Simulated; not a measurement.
Reactions of CH₇FSSi₂, SMILES `CS[SiH](F)[SiH3]`.

Isolated molecules relaxed with PBE0-D4/def2-TZVP; ΔE leaves out vibrations. CCSD(T)/CBS adds triple-zeta CCSD(T) − MP2 to the extrapolated MP2 energy (def2 sets, frozen cores). This one scheme is used for every species. Elements past krypton have def2 core potentials. For Cd outer-core shells are correlated without core-valence functions, which leaves a few kJ/mol of doubt a bond. One conformer a species, not always the lowest.

Task: Order these by ΔE at CCSD(T)/CBS, lowest first. (Estimate.)
A. `CS[SiH](F)[SiH3]` + `N[Si](N)(O)F` → `CS[SiH](N)[SiH3]` + `N[Si](O)(F)F`
B. `CS[SiH](F)[SiH3]` + `OC=S` → `F[SiH]([SiH3])OC=S` + CH₃SH
C. `CS[SiH](F)[SiH3]` + H₂O → `O[SiH](F)[SiH3]` + CH₃SH
D. `CS[SiH](F)[SiH3]` + `[SiH3][SiH]1C=N1` → `C[SiH2][SiH]1C=N1` + `F[SiH]([SiH3])S`
E. `CS[SiH](F)[SiH3]` + PH₃ → `F[SiH]([SiH3])P` + CH₃SH
F. `CS[SiH](F)[SiH3]` + `[OH][Cd][OH]` → `C[O][Cd][OH]` + `F[SiH]([SiH3])S`

Result: D (-53.3 kJ/mol), C (-35.4 kJ/mol), B (-24.4 kJ/mol), A (-3.5 kJ/mol), E (+46.7 kJ/mol), F (+55.5 kJ/mol).

Largest T1 diagnostic: 0.018, for `OC=S`.

Wall times of runs on species here: PBE0-D4/def2-TZVP vibrational analysis (13 runs), 0.8 s to 5 min each. They ran on 2 to 4 threads of various AMD EPYC, Arm Neoverse and Intel Xeon processors (where recorded). Some shared hosts; development build.
